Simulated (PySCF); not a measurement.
A GIAO shielding run with PySCF 2.14 (density fitting, non-relativistic, gas phase) on `Cn1cc([Si](C)(C)C)nn1`, C₆H₁₃N₃Si:

```
$ OMP_NUM_THREADS=1 python probes_run.py task.json out

{"job": {"kind": "nmr", "xc": "PBE0", "basis": "pcSseg-1"}, "charge": 0, "multiplicity": 1}
C      3.971424    -0.440414     0.120853
N      2.630124    -0.001847    -0.122991
C      1.469339    -0.565368     0.276522
C      0.477720     0.253992    -0.224107
Si    -1.395564     0.161410    -0.056222
C     -2.196582     1.223577    -1.414003
C     -1.918666    -1.669037    -0.214035
C     -1.863233     0.804296     1.679933
N      1.105997     1.255343    -0.891398
N      2.369369     1.096059    -0.827320
H      4.158941    -0.517159     1.193178
H      4.148387    -1.413388    -0.341948
H      4.644144     0.296243    -0.313851
H      1.432125    -1.462859     0.857357
H     -3.261737     1.351613    -1.244486
H     -2.069525     0.774063    -2.393888
H     -1.739459     2.207164    -1.446026
H     -1.570986    -2.101087    -1.147682
H     -1.518665    -2.271665     0.596168
H     -2.999482    -1.767674    -0.190583
H     -2.937687     0.777501     1.833490
H     -1.535290     1.830062     1.818377
H     -1.405449     0.206160     2.462740
```

Hardware: 1 thread of an Arm Neoverse V1, shared host. The job also computes population analyses, field gradients, ring-centre shieldings.

Problem. How large is the calculation?

Solution. 84 electrons, 242 basis functions and 1261 auxiliary functions.

Problem. How long does it take, and how much memory does it need?

Solution. 55 s of wall time, with 14 SCF cycles and 5 response iterations; peak memory 1.2 GiB. Times on a shared host scatter by some tens of per cent.
